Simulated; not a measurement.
Cd4+, 44 electrons, occupied as [Ar] 3d10 4p6 4d8 5s2 (not the ground configuration). Method: Dirac Kohn-Sham, B86b exchange with PBE correlation, spin-unpolarised, spherical densities, finite nucleus; open shells fill j = l - 1/2 first; Fermi nuclear charge, rms radius 4.6087 fm; computed with a radial shooting solver on a logarithmic mesh with Libxc functionals.

Normalised radial functions P(r) = r R(r) (large component), r in bohr:

```
   r/bohr * 4d5/2 (the largest magnitude, 1.05, reaches the edge; | marks zero)
 0.004781                             *
 0.006326                             *
 0.008303                             *
  0.01099                             *
  0.01442                             *
  0.01908                             *
  0.02525                             *
  0.03314                             |*
  0.04384                             |*
  0.05755                             |  *
  0.07614                             |   *
  0.09995                             |      *
   0.1322                             |          *
    0.175                             |             *
   0.2297                             |             *
   0.3039                             |         *
   0.3989                             | *
   0.5278                  *          |
   0.6927       *                     |
   0.9166  *                          |
    1.213      *                      |
    1.592              *              |
    2.106                      *      |
    2.765                           * |
    3.658                             *
    4.801                             *
    6.353                             *
```

4d5/2: eigenvalue -74.864 eV, 1 radial node at r = 0.414 bohr, <r> = 1.09 bohr, 90 % of the charge inside 1.65 bohr.

The run behind this took 0.1 s (wall time) on one thread of Arm Neoverse V2. The host was shared with other jobs.
